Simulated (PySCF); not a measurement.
acetylene (C2H2), singlet, at a GFN2-xTB geometry.

Input for PySCF:
```python
from pyscf import gto, scf, cc

mol = gto.Mole()
mol.atom = '''
    C    -0.000000   -0.000000   -0.596862
    C     0.000000    0.000000    0.596862
    H     0.000000    0.000000    1.646575
    H    -0.000000   -0.000000   -1.646575
'''
mol.basis = 'cc-pvdz'
mol.charge = 0
mol.spin = 0
mol.verbose = 3
mol.build()

mf = scf.RHF(mol)
mf.kernel()

mycc = cc.CCSD(mf)
mycc.kernel()
et = mycc.ccsd_t()
print('E(CCSD(T)) = %.10f' % (mycc.e_tot + et))
mf.analyze()
```

Task: Predict the SCF-reference HOMO energy from PySCF with CCSD(T)/cc-pVDZ.

Result: -11.12 eV

Task: What is the computed MP2 correlation energy (CCSD(T)/cc-pVDZ)?

Result: -0.2583 Eh
